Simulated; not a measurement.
Consider the formal exchange of groups at a C–C bond: `CC[CH2][SbH2]` + acetaldehyde → `CCC(C)=O` + `[CH3][SbH2]`.

Program: an electronic-structure code. Geometries: PBE0-D4/def2-TZVP. ΔE: electronic, gas phase. CBS: MP2 limit from def2 TZ/QZ plus the TZ coupled-cluster correction, frozen cores. This one scheme is used for every species. DFT in def2-TZVPP. def2 core potentials past Kr. For Sb outer-core shells are correlated without core-valence functions, which leaves a few kJ/mol of doubt a bond. One conformer a species, not always the lowest.

(1) Is it downhill or uphill in electronic energy at CCSD(T)/CBS, and by how much? (Estimate.)

(2) What do these levels give: PBE0-D4, ωB97M-V, r2SCAN, CCSD/def2-TZVPP, MP2/def2-QZVPP, CCSD/CBS(def2)? (An estimate is asked.)

Largest T1 diagnostic among the species: 0.014.

Results:

(1) The program gave: Downhill: ΔE = -33.3 kJ/mol.

(2) The calculation gave: PBE0-D4 -36.9, ωB97M-V -38.0, r2SCAN -40.7, CCSD/def2-TZVPP -33.8, MP2/def2-QZVPP -31.3, CCSD/CBS(def2) -33.9 kJ/mol.

In def2-TZVPP, CCSD(T) changes the Hartree–Fock value by +6.9 kJ/mol (the triples alone add +0.6 kJ/mol) and MP2 changes it by +8.8 kJ/mol.

Wall-clock times of runs on species here (7 to 13 atoms): PBE0-D4/def2-TZVPP single point (4 runs), 0.75 to 4 s each; CCSD(T)/def2-TZVPP single point (4 runs), 8.5 s to 3.1 min each. They ran on 2 to 4 threads of various Arm Neoverse and Intel Xeon processors (where recorded). Some hosts were shared, so the times are rough. The program was a development build.
